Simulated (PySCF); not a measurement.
Finite-field polarisability of Os+ (osmium, charge +1)

[Xe] 4f14 5d6 6s1, high-spin 6D determinant. Computed with PySCF 2.14 in aug-cc-pwCVDZ-PP with ECP60MDF (6s6p5d3f, 70 functions), with a scalar-relativistic core potential. Frozen: 5s2 5p6. Energy changes in a uniform field (μhartree):

```
axis  F (au)        HF       MP2      CCSD   CCSD(T)
   x  0.0025  -103.645   -90.876   -94.631   -94.667
   x   0.005  -414.563  -363.565  -378.545  -378.691
   z  0.0024   -97.269   -83.583   -86.517   -86.308
   z  0.0048  -389.025  -334.373  -346.070  -345.236
```

By symmetry the remaining axis equals x.

Problem. Derive α along x at CCSD(T) from the two fields.

Solution. With ΔE = −αF²/2 − γF⁴/24, α = −(16 ΔE(F) − ΔE(2F))/(6F²) = 30.29 bohr³.

Problem. And the mean polarisability at each level?

Solution. The components xx, yy, zz at CCSD(T) are 30.29, 30.29, 29.97, the third axis being equal by symmetry to one of the two computed. Means: HF 33.37, MP2 29.06, CCSD 30.20, CCSD(T) 30.18 bohr³.

Spin-orbit coupling, absent here, splits the open shell strongly.

A double-zeta set is small for polarisabilities.
